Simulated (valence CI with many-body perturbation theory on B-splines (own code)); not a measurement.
**Basis-set convergence for No LXXI**

Computed by valence CI with perturbative core correlation (CI+MBPT): four valence electrons over a frozen Dirac-Fock core [Ar] 3d10, a basis of 9 s, 9 p, 8 d, 6 f, 3 g, 1 h functions for each j, with the one-electron correlation potential Σ1, the two-electron term Σ2, the three-electron term Σ3, Breit, model QED; selected CI, second order for the rest, scaled by the run's own slope (own B-spline code, finite nucleus).

The last digits are not significant, and no measured levels were compared; by estimate large intervals hold to a few tenths of a per cent, small ones and those within an open d or f shell to about a per cent.

The reference run has the lowest level (4s^2 4p1/2^2) J=0 and an ionisation energy of 5753.79 eV. Its largest variational space holds 20000 state functions.

Levels are named by their leading jj configuration (3d3/2^4 stands for four electrons in 3d with j = 3/2), which in mixed levels can hold well under half, so a name can repeat and another be missing.

Changed runs:
A. basis 6 s, 6 p, 5 d, 3 f, 1 g
B. basis 5 s, 5 p, 4 d, 2 f

Excitation energies of the reference run in cm⁻¹, and shifts in cm⁻¹:

```tsv
Level	Reference	A	B
(4s^2 4p1/2 4p3/2) J=1	4407280	-179	-629
(4s^2 4p1/2 4p3/2) J=2	4458950	-56	-153
(4s 4p1/2^2 4p3/2) J=2	5851840	-170	-547
(4s 4p1/2^2 4p3/2) J=1	6030340	-51	-14
(4s^2 4p1/2 4d3/2) J=2	6469050	-78	+92
(4s^2 4p1/2 4d3/2) J=1	6718920	+235	+1503
(4s^2 4p1/2 4d5/2) J=2	7461410	-43	+345
(4s^2 4p1/2 4d5/2) J=3	7477330	+92	+921
(4s 4p1/2^2 4d3/2) J=1	7929780	-121	+104
(4s 4p1/2^2 4d3/2) J=2	7982850	+7.3	+614
(4s 4p1/2^2 4d5/2) J=3	8888210	-103	+166
(4s^2 4p3/2^2) J=2	8907690	-216	-678
Ionisation energy (eV)	5753.79	-0.06	-0.19
```

Timing: 3 timed runs behind this needed 24 to 48 s of wall time each, on one thread of Arm Neoverse V1. The hosts were shared with other jobs, which can slow a run.
